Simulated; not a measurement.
`[SiH3]/C=C/Cl` + `OC(F)=C(F)F` → `O[SiH2]/C=C/Cl` + `FC=C(F)F`  (formal exchange of groups at the Si–H bond)

Program: an electronic-structure code. Geometries: PBE0-D4/def2-TZVP. ΔE: electronic, gas phase. CBS: MP2 limit from def2 TZ/QZ plus the TZ coupled-cluster correction, frozen cores. Double bonds are as drawn, so ΔE can hold a change between cis and trans. Functionals use def2-TZVPP. B3LYP here is the variant with VWN-RPA as its local correlation; programs differ in this. Each species was taken in one conformer, which may not be the lowest.

`[SiH3]/C=C/Cl`:

Cartesian coordinates in Å:
```
Si 0.231 0.113 -1.327
C 0.294 0.350 0.514
C -0.475 -0.364 1.324
Cl -0.477 -0.205 3.040
H -0.768 -0.944 -1.636
H -0.159 1.378 -2.004
H 1.563 -0.295 -1.847
H 0.967 1.083 0.952
H -1.177 -1.117 0.983
```

`OC(F)=C(F)F`:

Z-matrix (Å, degrees):
```
C
F 1 1.316
C 1 1.323 2 121.2
O 1 1.337 2 111.8 3 180.0
F 3 1.328 1 121.6 2 180.0
F 3 1.313 1 125.5 2 -0.0
H 4 0.963 1 109.5 2 180.0
```

`O[SiH2]/C=C/Cl`:

```xyz
10

O    -0.736   -0.552    1.706
Si    0.277    0.571    1.051
C     0.456    0.311   -0.778
C    -0.079   -0.747   -1.370
Cl    0.031   -1.072   -3.059
H    -1.677   -0.382    1.656
H    -0.228    1.952    1.289
H     1.585    0.403    1.729
H     1.006    1.027   -1.385
H    -0.636   -1.511   -0.840
```

`FC=C(F)F`:

```xyz
6

F     1.323    0.452   -1.081
C     0.220    0.562   -0.343
C    -0.248   -0.472    0.332
F     0.291   -1.663    0.353
F    -1.330   -0.410    1.072
H    -0.257    1.531   -0.333
```

```json
{"level": "PBE-D4", "ΔE (kJ/mol)": "-141.0"}
{"level": "PBE0-D4", "ΔE (kJ/mol)": "-146.6"}
{"level": "B2PLYP", "ΔE (kJ/mol)": "-160.3"}
{"level": "PBE", "ΔE (kJ/mol)": "-140.5"}
{"level": "B3LYP", "ΔE (kJ/mol)": "-154.4"}
{"level": "HF/def2-TZVPP", "ΔE (kJ/mol)": "-165.9"}
{"level": "SCS-MP2/def2-TZVPP", "ΔE (kJ/mol)": "-165.6"}
{"level": "HF/def2-QZVPP", "ΔE (kJ/mol)": "-166.9"}
```

What does CCSD(T)/CBS give? (Estimate.)

Computed: -163.4 kJ/mol. The listed levels differ from it by 22.4, 16.8, 3.1, 22.9, 9.0, -2.5, -2.2, -3.5 kJ/mol.

Largest T1 diagnostic among the species: 0.013.

From PBE to PBE0 (25 % exact exchange), in def2-TZVPP and without D4, ΔE moves by −5.6 kJ/mol.

CCSD(T)/CBS has its own doubt, a few kJ/mol and more with outer-core shells, so smaller differences from it don't rank the levels.

Wall times of runs on species here (6 to 10 atoms): PBE-D4/def2-TZVPP single point (4 runs), 1.2 to 3.1 s each on 2 to 4 threads; PBE0-D4/def2-TZVPP single point (4 runs), 1.4 to 3.8 s each on 2 to 4 threads; MP2/def2-QZVPP single point (4 runs), 7.5 to 23 s each on 2 to 4 threads; PBE0-D4/def2-TZVP relaxation (4 runs), 12 to 57 s each on 2 to 4 threads; CCSD(T)/def2-TZVPP single point (4 runs), 37 s to 2.9 min each on 2 to 4 threads; PBE0-D4/def2-TZVP vibrational analysis (3 runs), 42 s to 2.5 min each on 2 threads. They ran on Arm Neoverse V1 or Arm Neoverse V2 (where recorded). Some hosts were shared with other jobs. The program was a development build.
